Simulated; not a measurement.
Results of a calculation; reference values are marked as such.
Exchange energies: the exact (Fock) value of the Kohn-Sham orbitals and density-functional approximations, as 100 (|E| - |E exact|)/|E exact|, negative where the magnitude is too small. Species: Sb3+ [Kr] 4d10 5s2; Rf4+ [Rn] 5f14; Zn [Ar] 3d10 4s2. Code: a radial shooting solver on a logarithmic mesh with Libxc functionals. Model: non-relativistic Kohn-Sham, r2SCAN, spin-polarised, spherical densities, point nucleus; meta-GGA in the generalised Kohn-Sham scheme. Every spin shell is full or empty, so the densities are truly spherical. Functionals are evaluated on that one density, not self-consistently.

\begin{tabular}{lrrr}
functional & Sb3+ & Rf4+ & Zn \\ \hline
exact (hartree) & -162.982 & -527.206 & -69.4940 \\
LDA & -4.84 & -3.37 & -5.65 \\
PW91 & -0.02 & +0.04 & +0.38 \\
PW86 & -0.20 & -0.47 & +0.53 \\
WC & -0.87 & -0.55 & -0.71 \\
B86b & -0.01 & -0.02 & +0.45 \\
EV93 & -0.29 & -0.56 & +0.55 \\
APBE & +0.30 & +0.20 & +0.85 \\
TPSS & -0.30 & -0.48 & +0.32 \\
revTPSS & -0.93 & -0.88 & -0.42 \\
SCAN & +0.16 & -0.01 & +0.49 \\
MS2 & -0.59 & -0.68 & -0.05 \\
Tao-Mo & -0.81 & -0.82 & -0.25 \\
\end{tabular}

Run times: 3 timed runs behind this took 0.27 to 0.48 s of wall time each, on one thread (processor not recorded).
